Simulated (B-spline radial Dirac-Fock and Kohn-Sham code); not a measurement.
**Pu⁶⁴⁺: scattering cross sections and density moments**

System: the Pu⁶⁴⁺ ion, configuration [Ar] 3d10 4s2.

Model: relativistic Hartree-Fock (Dirac-Fock) wave functions, averaged over the configuration. Program: a radial atomic solver.

* Sum of ⟨r⟩: 3.432 bohr
* Sum of ⟨r²⟩: 0.5840 bohr²
* Sum of ⟨1/r⟩: 666.86 per bohr
* Langevin diamagnetic susceptibility: -0.462 × 10⁻⁶ cm³/mol
* Lamb shielding (α²/3)Σ⟨1/r⟩: 11840 ppm

Coherent scattering is the Thomson cross section weighted by f₀², without anomalous dispersion; incoherent scattering is Klein-Nishina weighted by S. The Lamb formula is the non-relativistic shielding expression. Electron correlation is left out. A dash stands where the photon energy is too low for the approximation behind that column; near and below the binding energies the other columns are rough too.

```csv
hν (keV),coherent (b),incoherent (b),incoherent per electron (b)
1,598.2,–,–
2,596.5,–,–
5,585.1,–,–
8.0478,564.6,–,–
10,547.6,–,–
17.4793,465.8,2.079,0.0693
20,435.9,2.486,0.0829
200,22.47,9.628,0.321
```

Values without a named source are computed, but for edge energies of neutral atoms, which are taken from tables.
